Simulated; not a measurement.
Reactions of `C[CH2][Cd][Cl]`.

Computed with an electronic-structure code on PBE0-D4/def2-TZVP structures; ΔE is electronic, products minus reactants. CCSD(T)/CBS is the MP2 limit (def2-TZVPP, def2-QZVPP) plus CCSD(T) − MP2 in def2-TZVPP, frozen cores. def2 core potentials past Kr. For Br, Cd, Nb, Sn outer-core shells are correlated without core-valence functions, which leaves a few kJ/mol of doubt a bond. Scalar relativity is left out up to krypton. Each species was taken in one conformer, which may not be the lowest. Close contacts that the SMILES don't draw, and that count in the energies: H···Si 1.61 Å in `C[SiH]1[SiH2]C1=O`; H···Si 1.61 Å in `O=C1[SiH2][SiH]1Cl`.

Task: Order these by ΔE at CCSD(T)/CBS, lowest first. (An estimate is asked.)
A. `C[CH2][Cd][Cl]` + `[CH3][Nb]([OH])([F])=[S]` → `C[CH2][Cd][OH]` + `[CH3][Nb]([F])(=[S])[Cl]`
B. `C[CH2][Cd][Cl]` + `C[S][Sn][F]` → `C[S][Cd][Cl]` + `C[CH2][Sn][F]`
C. `C[CH2][Cd][Cl]` + `BBCl` → `[Cl][Cd][Cl]` + `BBCC`
D. `C[CH2][Cd][Cl]` + `C[SiH]1[SiH2]C1=O` → `C[CH2][Cd][CH3]` + `O=C1[SiH2][SiH]1Cl`
E. `C[CH2][Cd][Cl]` + `CC(Br)Br` → `[Cl][Cd][Br]` + `CCC(C)Br`
F. `C[CH2][Cd][Cl]` + `OC(O)O[SiH3]` → `[SiH3][O][Cd][Cl]` + `CCC(O)O`
G. `C[CH2][Cd][Cl]` + `C[CH2][Al]([Cl])[Br]` → `C[CH2][Cd][CH2]C` + `[Cl][Al]([Cl])[Br]`
H. `C[CH2][Cd][Cl]` + `CO[SiH3]` → `[CH3][Cd][Cl]` + `CCO[SiH3]`

Result: E (-47.4 kcal/mol), F (-12.9 kcal/mol), C (-10.5 kcal/mol), H (-7.4 kcal/mol), G (+4.8 kcal/mol), B (+10.0 kcal/mol), D (+19.0 kcal/mol), A (+23.7 kcal/mol).

Largest T1 diagnostic: 0.023, for `[CH3][Nb]([OH])([F])=[S]`.

Wall-clock times of runs on species here (3 to 15 atoms): PBE0-D4/def2-TZVPP single point (25 runs), 0.9 to 8 s each on 2 to 4 threads, plus one NVIDIA H100 GPU for 2 of the runs; CCSD(T)/def2-TZVPP single point (25 runs), 6.5 s to 7.8 min each on 2 to 4 threads, plus one NVIDIA H100 GPU for 3 of the runs. They ran on various AMD EPYC, Arm Neoverse and Intel Xeon processors (where recorded). Some hosts and some GPUs were shared, so the times are rough. The program was a development build.
